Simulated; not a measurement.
Mulliken charges of C3H3ClMgO2 (`[Cl][Mg-]1[O]C=CC=[O+]1`) from B3LYP/def2-TZVPP (PBE0-D4/def2-TZVP geometry).

| atom | x (Å) | y (Å) | z (Å) | charge (e) |
| --- | --- | --- | --- | --- |
| Cl1 | 1.607 | -3.749 | -0.753 | -0.469 |
| Mg2 | 0.762 | -1.769 | -0.354 | 0.864 |
| O3 | -0.823 | -1.175 | 0.578 | -0.497 |
| C4 | -1.165 | 0.033 | 0.715 | 0.271 |
| C5 | -0.485 | 1.150 | 0.232 | -0.276 |
| C6 | 0.705 | 1.074 | -0.489 | 0.271 |
| O7 | 1.328 | 0.023 | -0.806 | -0.497 |
| H8 | -2.095 | 0.212 | 1.271 | 0.108 |
| H9 | -0.904 | 2.128 | 0.429 | 0.116 |
| H10 | 1.153 | 2.020 | -0.820 | 0.108 |

By hand: the dipole of these point charges (1 e Å = 4.8032 D).

Σ q r = (-0.544, 1.273, 0.256) e Å, of length 1.408 e Å = 6.76 D.

How does the dipole of the full density compare? (Best estimate.)

Computed: (-0.451, 1.056, 0.213) e Å, 5.61 D; the point charges give 1.20 times that, at 0° from its direction.

Point charges leave out the atoms' own dipoles, such as those of lone pairs, and Mulliken's split depends on the basis, so the two needn't agree.

B3LYP here is the variant with VWN-RPA as its local correlation; programs differ in this.

Wall-clock times of runs on this molecule (10 atoms): PBE0-D4/def2-TZVPP single point, 6 s; PBE0-D4/def2-TZVP relaxation, 45 s; PBE0-D4/def2-TZVP vibrational analysis, 4.7 min. They ran on 4 threads of Arm Neoverse V1. The hosts were shared, and the program was a development build.
